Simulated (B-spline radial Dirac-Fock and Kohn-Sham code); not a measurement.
Compton profile of Cf³³⁺

System: the Cf³³⁺ ion, configuration 1s2 2s2 2p6 3s2 3p6 3d10 4s2 4p6 4d10 4f14 5s2 5p3.

Input of the calculation (task.json; shells as n, l, electrons):

```json
{"items": [{
  "Z": 98,
  "q": 33,
  "cfg": [[1, 0, 2], [2, 0, 2], [2, 1, 6], [3, 0, 2], [3, 1, 6], [3, 2, 10], [4, 0, 2], [4, 1, 6], [4, 2, 10], [4, 3, 14], [5, 0, 2], [5, 1, 3]],
  "A": 251,
  "rrms": 5.8435,
  "do": ["scatter"],
  "s": [0.0, 0.05, 0.1, 0.15, 0.2, 0.25, 0.3, 0.35, 0.4, 0.45, 0.5, 0.6, 0.7, 0.8, 0.9, 1.0, 1.1, 1.2, 1.4, 1.6, 1.8, 2.0, 2.5, 3.0, 3.5, 4.0, 5.0, 6.0],
  "pz": [0, 0.1, 0.2, 0.3, 0.4, 0.5, 0.6, 0.8, 1.0, 1.2, 1.4, 1.6, 1.8, 2.0, 2.5, 3.0, 4.0, 5.0, 7.0, 10.0, 15.0, 20.0, 30.0, 40.0, 60.0, 100.0],
  "hv_scatter": [1000, 5000, 8047.8, 17479.3, 50000, 100000, 500000, 1000000]
}]}
```

Command: `python xray_run.py task.json out`

Calculated with a radial atomic solver, using the impulse approximation on relativistic Hartree-Fock (Dirac-Fock) wave functions, averaged over the configuration. pz is in atomic units of momentum; subshell profiles are per electron, for a selection of subshells; open shells are spread over both j values by their weights.

```
 pz   J total   J 4s1/2   J 4p1/2   J 4d5/2   J 5p3/2
  0     3.124     0.102    0.0641    0.0536     0.126
0.3     3.116     0.102    0.0641    0.0536     0.126
0.4     3.110     0.101    0.0641    0.0536     0.126
0.5     3.103     0.101    0.0641    0.0536     0.126
0.6     3.094    0.0999    0.0641    0.0536     0.126
0.8     3.072    0.0984    0.0641    0.0536     0.126
  1     3.043    0.0964    0.0640    0.0536     0.125
1.2     3.009    0.0940    0.0640    0.0536     0.123
1.4     2.970    0.0912    0.0639    0.0536     0.121
1.6     2.927    0.0882    0.0637    0.0536     0.118
1.8     2.879    0.0848    0.0636    0.0536     0.113
  2     2.829    0.0812    0.0633    0.0535     0.108
2.5     2.696    0.0716    0.0623    0.0534    0.0907
  3     2.561    0.0614    0.0606    0.0532    0.0705
  4     2.319    0.0421    0.0551    0.0517    0.0350
  5     2.117    0.0272    0.0469    0.0485    0.0179
  7     1.718    0.0130    0.0275    0.0362    0.0144
 10     1.131    0.0112   0.00877    0.0152   0.00550
 15    0.5851   0.00528   0.00470   0.00287   0.00172
 20    0.3382   0.00145   0.00334   0.00235   0.00104
 30    0.1383  0.000993  0.000505   0.00119  0.000138
 40   0.06781  0.000377  0.000267  0.000352  0.000117
 60   0.02270  3.96e-05  0.000176  3.02e-05  4.52e-05
100  0.005612  2.69e-05  3.04e-05    < 1e-6  3.82e-06
```

J(0) = 3.124. The 5s1/2 subshell gives the largest part, 11 %.

Mean momentum ⟨p⟩ by subshell (a.u.): 1s1/2 127, 2s1/2 44.9, 2p1/2 57.8, 2p3/2 44.6, 3s1/2 22.0, 3p1/2 26.1, 3p3/2 22.2, 3d3/2 26.6, 3d5/2 25.5, 4s1/2 11.9, 4p1/2 13.4, 4p3/2 11.9, 4d3/2 13.4, 4d5/2 13.0, 4f5/2 14.4, 4f7/2 14.2, 5s1/2 6.95, 5p1/2 7.57, 5p3/2 6.96.
